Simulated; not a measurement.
Geometry optimisation of CH$_{4}$F$_{2}$NSi (`[CH2][Si](N)(F)F`) radical.

```yaml
crystal:
  periodic: [false, false, false]
  atoms:
    - {symbol: C, position_ang: [-0.782791, 1.152281, -0.672822]}
    - {symbol: Si, position_ang: [0.523171, -0.060452, -0.224187]}
    - {symbol: N, position_ang: [0.052797, -0.996078, 1.131239]}
    - {symbol: F, position_ang: [0.890203, -0.919573, -1.570014]}
    - {symbol: F, position_ang: [1.947642, 0.638705, 0.166131]}
    - {symbol: H, position_ang: [-1.475037, 1.580891, 0.071386]}
    - {symbol: H, position_ang: [-0.893739, 1.541456, -1.698936]}
    - {symbol: H, position_ang: [-0.897497, -1.367001, 1.190191]}
    - {symbol: H, position_ang: [0.723850, -1.616629, 1.589912]}
basis:
  gaussian: {orbitals: def2-TZVP}
magnetization: {spin_polarized: true, initial_magnetization: 1}
hamiltonian: {xc: pbe0, dispersion: d4}
relax: {f_tol: 0.005, max_steps: 150}
```

```sh
$ dft run in.yaml --threads 4 --pin off --events-out ev --progress --plain
```

Shortened log:

```
Functional definition: PBE0
mean field -15899.15365343 eV, -584.2831199301 hartree, gradient 1.4e-5 eV, S^2 0.754278; 0 other end points of the search recorded, 0 dependent functions left out
relax step   1: F+E_penalty+E_count = -15899.30051066 eV  Δ(F+E_penalty+E_count) = +0.000e0 eV  max|allowed force component| = 1.234e0 eV/Å  Δτ_max = 0.0000 Å  (33 SCF iters, accepted)
mean field -15899.22598501 eV, -584.2857780667 hartree, gradient 1.5e-5 eV, S^2 0.754151; 0 other end points of the search recorded, 0 dependent functions left out
relax step   2: F+E_penalty+E_count = -15899.37358915 eV  Δ(F+E_penalty+E_count) = -7.308e-2 eV  max|allowed force component| = 7.494e-1 eV/Å  Δτ_max = 0.0257 Å  (35 SCF iters, accepted)
mean field -15899.25176054 eV, -584.2867253000 hartree, gradient 1.8e-5 eV, S^2 0.754090; 0 other end points of the search recorded, 0 dependent functions left out
relax step   3: F+E_penalty+E_count = -15899.40004126 eV  Δ(F+E_penalty+E_count) = -2.645e-2 eV  max|allowed force component| = 5.110e-2 eV/Å  Δτ_max = 0.0286 Å  (33 SCF iters, accepted)
mean field -15899.25266282 eV, -584.2867584580 hartree, gradient 1.5e-5 eV, S^2 0.754096; 0 other end points of the search recorded, 0 dependent functions left out
relax step   4: F+E_penalty+E_count = -15899.40090705 eV  Δ(F+E_penalty+E_count) = -8.658e-4 eV  max|allowed force component| = 5.057e-2 eV/Å  Δτ_max = 0.0081 Å  (35 SCF iters, accepted)
mean field -15899.25406992 eV, -584.2868101681 hartree, gradient 1.8e-5 eV, S^2 0.754101; 0 other end points of the search recorded, 0 dependent functions left out
relax step   5: F+E_penalty+E_count = -15899.40225949 eV  Δ(F+E_penalty+E_count) = -1.352e-3 eV  max|allowed force component| = 5.274e-2 eV/Å  Δτ_max = 0.0260 Å  (34 SCF iters, accepted)
mean field -15899.25483415 eV, -584.2868382531 hartree, gradient 1.7e-5 eV, S^2 0.754092; 0 other end points of the search recorded, 0 dependent functions left out
relax step   6: F+E_penalty+E_count = -15899.40297369 eV  Δ(F+E_penalty+E_count) = -7.142e-4 eV  max|allowed force component| = 6.281e-2 eV/Å  Δτ_max = 0.0310 Å  (33 SCF iters, accepted)
mean field -15899.25561077 eV, -584.2868667933 hartree, gradient 2.7e-5 eV, S^2 0.754091; 0 other end points of the search recorded, 0 dependent functions left out
relax step   7: F+E_penalty+E_count = -15899.40373442 eV  Δ(F+E_penalty+E_count) = -7.607e-4 eV  max|allowed force component| = 3.859e-2 eV/Å  Δτ_max = 0.0518 Å  (33 SCF iters, accepted)
mean field -15899.25574268 eV, -584.2868716410 hartree, gradient 1.5e-5 eV, S^2 0.754088; 0 other end points of the search recorded, 0 dependent functions left out
relax step   8: F+E_penalty+E_count = -15899.40389248 eV  Δ(F+E_penalty+E_count) = -1.581e-4 eV  max|allowed force component| = 2.365e-2 eV/Å  Δτ_max = 0.0127 Å  (35 SCF iters, accepted)
mean field -15899.25580465 eV, -584.2868739182 hartree, gradient 1.5e-5 eV, S^2 0.754081; 0 other end points of the search recorded, 0 dependent functions left out
relax step   9: F+E_penalty+E_count = -15899.40395250 eV  Δ(F+E_penalty+E_count) = -6.002e-5 eV  max|allowed force component| = 3.120e-2 eV/Å  Δτ_max = 0.0243 Å  (34 SCF iters, accepted)
mean field -15899.25587073 eV, -584.2868763465 hartree, gradient 2.2e-5 eV, S^2 0.754084; 0 other end points of the search recorded, 0 dependent functions left out
relax step  10: F+E_penalty+E_count = -15899.40401142 eV  Δ(F+E_penalty+E_count) = -5.892e-5 eV  max|allowed force component| = 9.271e-3 eV/Å  Δτ_max = 0.0072 Å  (28 SCF iters, accepted)
mean field -15899.25588690 eV, -584.2868769409 hartree, gradient 2.4e-5 eV, S^2 0.754085; 0 other end points of the search recorded, 0 dependent functions left out
relax step  11: F+E_penalty+E_count = -15899.40402098 eV  Δ(F+E_penalty+E_count) = -9.565e-6 eV  max|allowed force component| = 3.469e-3 eV/Å  Δτ_max = 0.0017 Å  (26 SCF iters, accepted)
mean field -15899.25588690 eV, -584.2868769409 hartree, gradient 2.4e-5 eV, S^2 0.754085; 1 other end points of the search recorded, 0 dependent functions left out
Total energy: -15899.40404865 eV, -584.2923217847 hartree
Atom 0 at    -0.763112     1.160871    -0.667349 Å, force    -0.000067    -0.000440    -0.002193 eV/Å
Atom 1 at     0.513062    -0.062579    -0.222254 Å, force    -0.000062     0.003469    -0.001062 eV/Å
Atom 2 at     0.040851    -1.027126     1.079743 Å, force     0.000082    -0.001327     0.002497 eV/Å
Atom 3 at     0.867538    -0.865441    -1.552632 Å, force    -0.000046    -0.002030    -0.000918 eV/Å
Atom 4 at     1.891054     0.604984     0.208982 Å, force    -0.000741     0.001021     0.000360 eV/Å
Atom 5 at    -1.341040     1.694232     0.079653 Å, force    -0.000040     0.001078     0.002172 eV/Å
Atom 6 at    -0.975638     1.430065    -1.696422 Å, force     0.000548    -0.000201    -0.000566 eV/Å
Atom 7 at    -0.863591    -1.465716     1.112928 Å, force    -0.001529     0.000173    -0.001218 eV/Å
Atom 8 at     0.719475    -1.515688     1.640250 Å, force     0.001855    -0.001743     0.000928 eV/Å
Dipole moment:    -0.457099    -0.106027     0.248015 e Å
```

Run time 25 s (4 threads of a server CPU on a shared host); peak host memory 0.56 GiB.
